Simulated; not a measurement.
PBE exchange is replaced step by step with exact exchange (0 % is PBE, 25 % PBE0; no dispersion term), basis def2-SVP. System: Cr octamethylporphyrin (C28H28CrN4). Charge 0, multiplicity 5. Geometry: r2SCAN-D4/def2-SVP.

Geometry of the quintet:

Cartesian coordinates in Å:
```
C -0.680 -5.479 1.203
C -0.435 -4.030 1.457
C -0.209 -3.386 2.654
C -0.145 -3.958 4.030
C -0.033 -1.980 2.336
C 0.221 -0.983 3.278
C 0.395 0.376 3.014
N 0.338 0.950 1.767
C 0.557 2.294 1.952
C 0.579 3.248 0.934
C 0.388 3.008 -0.426
N 0.148 1.775 -0.983
C 0.024 1.982 -2.335
C -0.223 0.983 -3.277
C -0.388 -0.377 -3.015
N -0.334 -0.951 -1.767
C -0.548 -2.295 -1.953
C -0.577 -3.248 -0.935
C -0.395 -3.007 0.427
N -0.151 -1.775 0.983
C -0.742 -2.589 -3.361
C -0.997 -3.950 -3.916
C -0.642 -1.386 -4.027
C -0.760 -1.110 -5.488
C 0.188 3.389 -2.651
C 0.113 3.963 -4.026
C 0.417 4.032 -1.455
C 0.652 5.483 -1.199
C 0.762 2.586 3.359
C 1.028 3.946 3.912
C 0.661 1.384 4.025
C 0.788 1.106 5.485
H -0.662 -6.062 2.135
H -1.660 -5.648 0.725
H 0.082 -5.908 0.530
H 0.837 -3.778 4.500
H -0.904 -3.508 4.692
H -0.314 -5.045 4.024
H 0.292 -1.296 4.322
H 0.764 4.283 1.232
H -0.295 1.296 -4.322
H -0.761 -4.284 -1.233
H -1.114 -3.926 -5.009
H -0.169 -4.643 -3.686
H -1.914 -4.395 -3.494
H -0.946 -2.031 -6.060
H -1.586 -0.412 -5.704
H 0.160 -0.652 -5.890
H 0.263 5.052 -4.018
H -0.867 3.767 -4.495
H 0.878 3.528 -4.691
H -0.113 5.907 -0.527
H 1.631 5.657 -0.720
H 0.633 6.066 -2.132
H 0.206 4.645 3.683
H 1.948 4.384 3.489
H 1.146 3.921 5.005
H 1.605 0.395 5.693
H 0.995 2.024 6.054
H -0.135 0.662 5.896
Cr 0.000 0.000 0.000
```

Single mean-field runs in def2-SVP are fitted with def2-universal-jkfit.

HOMO and LUMO are taken over both spins.

| exact exchange (%) | HOMO (eV) | LUMO (eV) | gap (eV) | ⟨S²⟩ |
| --- | --- | --- | --- | --- |
| 0 | -4.08 | -2.66 | 1.43 | 6.026 |
| 5 | -4.37 | -2.54 | 1.83 | 6.027 |
| 10 | -4.67 | -2.44 | 2.23 | 6.027 |
| 15 | -4.88 | -2.33 | 2.55 | 6.027 |
| 25 | -5.11 | -2.13 | 2.99 | 6.026 |
| 35 | -5.33 | -1.93 | 3.41 | 6.025 |
| 50 | -5.66 | -1.63 | 4.03 | 6.023 |

Timing: 7 timed runs behind this (inputs of 61 atoms) needed 7.5 to 12 s of wall time each (median 7.5 s), on one NVIDIA H100 GPU, with 2 threads of AMD EPYC 7R13. Launch command: `dft run in.yaml --threads 2 --pin off --events-out ev --progress --plain --max-ram 22528MiB --backend cuda --devices 0, --max-vram 18GiB`. The hosts and some GPUs were shared, and the program was a development build.
